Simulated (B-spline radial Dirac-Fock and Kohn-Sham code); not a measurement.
Compton profile of Bk⁵⁶⁺

System: the Bk⁵⁶⁺ ion, 1s2 2s2 2p6 3s2 3p6 3d10 4s2 4p6 4d5.

Method: the impulse approximation on relativistic Hartree-Fock (Dirac-Fock) wave functions, averaged over the configuration. Computed with a radial finite-basis atomic code. pz is in atomic units of momentum; subshell profiles are per electron, for a selection of subshells; open shells are spread over both j values by their weights.

```csv
pz,J total,J 3s1/2,J 3p1/2,J 4s1/2,J 4d5/2
0,1.466,0.0529,0.0308,0.0924,0.0471
0.7,1.460,0.0525,0.0308,0.0902,0.0471
0.97,1.456,0.0522,0.0308,0.0882,0.0471
1.3,1.447,0.0517,0.0308,0.0850,0.0471
1.8,1.430,0.0506,0.0308,0.0787,0.0471
2.6,1.391,0.0482,0.0307,0.0662,0.0470
3.5,1.329,0.0447,0.0306,0.0509,0.0466
4.9,1.202,0.0381,0.0301,0.0302,0.0448
6.8,0.9969,0.0283,0.0287,0.0153,0.0380
9.3,0.7535,0.0170,0.0252,0.0121,0.0233
13,0.5240,0.00724,0.0176,0.00948,0.00711
18,0.3436,0.00423,0.00814,0.00275,0.00293
25,0.1914,0.00386,0.00216,0.00132,0.00244
34,0.09754,0.00187,0.00115,0.000853,0.000979
47,0.04307,0.000351,0.000999,0.000160,0.000187
```

J(0) = 1.466. The 4p3/2 subshell gives the largest part, 17 %.

Mean momentum ⟨p⟩ by subshell (a.u.): 1s1/2 124, 2s1/2 43.9, 2p1/2 56.7, 2p3/2 44.0, 3s1/2 21.9, 3p1/2 26.0, 3p3/2 22.3, 3d3/2 26.6, 3d5/2 25.5, 4s1/2 13.1, 4p1/2 14.7, 4p3/2 13.3, 4d3/2 15.1, 4d5/2 14.7.
